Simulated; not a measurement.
Values are calculated unless marked as measured or tabulated.
Task: Numerical settings for the nobelium ion No+, [Rn] 5f14 7s1. Level of theory: scalar-relativistic Kohn-Sham, PBE, spin-polarised, spherical densities, point nucleus; open shells are filled with parallel spins first (spin-orbit coupling, left out, can overturn this in heavy ions) (a radial shooting solver on a logarithmic mesh with Libxc functionals). The defaults (mesh step 0.008 in ln r, mesh end at 40 bohr or more with all orbitals vanishing there, Anderson mixing 0.5 over 9 steps, residual threshold near 1e-9 with the energy settled to 1e-9 hartree or 1e-11 of itself, here a cap of 50 iterations) give E = -36592.247 hartree and 7s at -10.130 eV in 16 iterations. Run on one thread of a shared host, so times are rough (Arm Neoverse N1): 0.53 s of CPU time, 0.53 s wall, 16 iterations on 2686 mesh points. One setting is changed at a time: mesh step in ln r 0.12; mesh step in ln r 0.02; mesh step in ln r 0.005; mesh end (bohr) 5; mesh end (bohr) 3; residual threshold 1e-16; residual threshold 0.01; mixing 0.01; linear mixing, mixing 0.2; linear mixing, mixing 0.5; mixing history 20; iteration cap 2. Which runs fail to converge, and which converge to a wrong energy?

Result: Not converged within the cap: mesh step in ln r 0.12; residual threshold 1e-16; linear mixing, mixing 0.2; iteration cap 2. Settled on a wrong energy, with an occupied level pushed above zero by the early mesh end: mesh end (bohr) 3 (+1.71 hartree). Apart from these: settings that end as converged yet miss the energy by more than 1 mhartree: mesh end (bohr) 5 (+0.0819 hartree).
